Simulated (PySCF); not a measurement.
A fit for the 33S shielding

GIAO PBE0/pcSseg-1 on GFN2-xTB geometries (PySCF, gas phase, non-relativistic):

```csv
SMILES,HOMO–LUMO gap (eV),σ(S) (ppm)
[SiH3]C(=C=S)N1CCCC1,3.20,-66.4
C[Si](C)(C)OC([SiH3])=C=S,3.46,-125.6
[SiH3]C(=C=S)c1ccncc1,4.11,244.0
FC(F)C([SiH3])=C=S,4.48,265.3
[SiH3]C=C=S,4.61,325.1
FCC([SiH3])=C=S,4.41,286.1
[SiH3]C(=C=S)N([SiH3])[SiH3],3.29,-39.2
[SiH3]C(=C=S)CCl,4.40,277.6
```

(1) Fit σ(S) as a line in the HOMO–LUMO gap. How well does it hold?

(2) A further member, `[SiH3]C(=C=S)c1ccccn1`, has x = 4.13. What does the line predict, and what does the calculation give?

Results:

(1) σ = -1089.6 + 309.2 x, with x in eV; correlation +0.96, rms deviation 48.2 ppm, largest 106.0 ppm at `C[Si](C)(C)OC([SiH3])=C=S`. A larger gap weakens the paramagnetic term, which raises σ.

(2) The line gives 187.4 ppm; the calculation 267.4 ppm, a difference of 80.0 ppm, outside the usual scatter of the fit.

Cost: 9 timed runs behind this (PBE0/pcSseg-1 NMR shielding; inputs of 8 to 21 atoms) took 7.7 to 53 s of wall time each (median 24 s), on one thread of various AMD EPYC and Arm Neoverse processors. The hosts were shared with other jobs, which can slow a run.
